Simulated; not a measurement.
Values are calculated unless marked as measured or tabulated.
Species: P+. Configuration: [Ne] 3s2 3p1 4s1 (not the ground configuration).

Code: a radial shooting solver on a logarithmic mesh with Libxc functionals. Model: scalar-relativistic Kohn-Sham, LDA (Slater exchange, Perdew-Wang correlation), spin-polarised, spherical densities, finite nucleus; open shells are filled with parallel spins first; Fermi nuclear charge, rms radius 3.1889 fm.

Energy parts (eV):
| part | energy |
|---|---|
| total | -9253.809 |
| kinetic | 9275.647 |
| electron-nucleus | -21892.521 |
| Hartree | 3944.853 |
| exchange-correlation | -581.788 |

Orbitals (lengths in bohr, moments of r in powers of bohr):
orbital,occ.,eigenvalue (eV),<1/r>,<r>,<r^2>
1s up,1,-2093.543,14.60,0.1039,0.01453
1s down,1,-2093.348,14.60,0.1039,0.01453
2s up,1,-190.0491,2.814,0.5216,0.3245
2s down,1,-189.8230,2.815,0.5212,0.3240
2p up,3,-141.5041,2.711,0.4854,0.2960
2p down,3,-141.2323,2.712,0.4850,0.2953
3s up,1,-28.2837,0.7837,1.757,3.553
3s down,1,-26.9742,0.7831,1.760,3.568
3p up,1,-18.7919,0.6739,2.010,4.728
3p down,0,-17.5158,0.6713,2.019,4.777
3d up,0,-7.1508,0.4184,3.025,11.12
3d down,0,-6.0238,0.4071,3.141,12.11
4s up,1,-7.2734,0.2881,4.623,24.03
4s down,0,-6.3810,0.2776,4.795,25.95
4p up,0,-5.1825,0.2472,5.424,33.20
4p down,0,-4.4537,0.2307,5.769,37.63
4f up,0,-1.5345,0.1343,8.639,85.57
4f down,0,-1.2751,0.1128,10.32,122.2
5s up,0,-2.4903,0.1452,9.379,99.01
5s down,0,-2.2804,0.1366,9.950,111.4

The highest occupied level is 4s up at -7.273 eV. The configuration is held as typed, so some empty levels lie below it. Summed over all electrons, <r^2> = 38.33 bohr^2, which gives a Langevin (diamagnetic) susceptibility term of -30.4 x 10^-6 cm^3/mol. The electron density at the nucleus is 2378 e/bohr^3 (large components only). Spin moment in Bohr magnetons: 2.

Timing: the calculation behind this took 0.18 s of wall time on one thread (processor not recorded).
